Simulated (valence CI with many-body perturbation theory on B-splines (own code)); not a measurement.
# Which ion has this spectrum?

A relativistic CI+MBPT calculation for an atom or ion with 41 electrons gives these levels (eV):

```csv
J,Parity,E,g
5/2,even,0.00,1.22
5/2,even,94.18,1.31
7/2,even,101.10,1.17
3/2,even,102.29,1.11
11/2,even,102.46,1.09
9/2,even,105.74,1.13
5/2,even,108.23,1.12
7/2,even,110.60,1.05
1/2,even,111.33,1.69
3/2,even,122.59,0.81
5/2,even,194.35,1.35
7/2,even,200.19,1.21
11/2,even,200.92,1.09
9/2,even,201.89,1.14
```

The energies are calculated, and their last digits are not significant.

**Question.** Which is it?
A. Md60+
B. Lr62+
C. Fm59+
D. Rf63+

**Answer.** B. Lr62+, ground level (4d3/2^4 4d5/2) J=5/2.

Time and hardware: the calculation behind this took 4 min (wall time) on one thread of Intel Xeon at 2.3 GHz. The host was shared with other jobs.
